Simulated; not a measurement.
The plutonium ion Pu75+, 19 electrons, occupied as [Ar] 3d1 (the NIST ground configuration). All-electron calculation, scalar-relativistic Kohn-Sham, r2SCAN, spin-polarised, spherical densities, finite nucleus; open shells are filled with parallel spins first (spin-orbit coupling, left out, can overturn this in heavy ions); meta-GGA in the generalised Kohn-Sham scheme; Fermi nuclear charge, rms radius 5.8948 fm. Program: a radial shooting solver on a logarithmic mesh with Libxc functionals.

Normalised radial functions P(r) = r R(r), r in bohr:

```
   r/bohr * 2p up, o 4s up (the largest magnitude, 4.23, reaches the edge; | marks zero, & curves that meet)
0.0008493                             * o
 0.001071                             *  o
 0.001351                             *  o
 0.001703                             |* o
 0.002148                             |*  o
 0.002709                             |*  o
 0.003417                             | *  o
 0.004309                             |  * o
 0.005434                             |   *o
 0.006908                             |   o*
 0.008711                             |   o   *
  0.01099                             | o       *
  0.01385                             |o           *
  0.01747                           o |                *
  0.02204                         o   |                    *
  0.02779                       o     |                        *
  0.03505                      o      |                          *
   0.0442                       o     |                          *
  0.05574                           o |                       *
  0.07029                             |   o              *
  0.08864                             |        o   *
   0.1118                             |      *  o
    0.141                             |  *o
   0.1778                       o     |*
   0.2242               o             *
   0.2828              o              *
   0.3566                   o         *
   0.4497                         o   *
   0.5672                            o*
   0.7153                             &
```

2p up: eigenvalue -25359 eV, 0 radial nodes, <r> = 0.0515 bohr, 90 % of the charge inside 0.0841 bohr. 4s up (empty): eigenvalue -5933.2 eV, 3 radial nodes at r = 0.0148, 0.0607, 0.157 bohr, <r> = 0.258 bohr, 90 % of the charge inside 0.365 bohr.

Time and hardware: the run behind this took 0.14 s of wall time on one thread (processor not recorded).
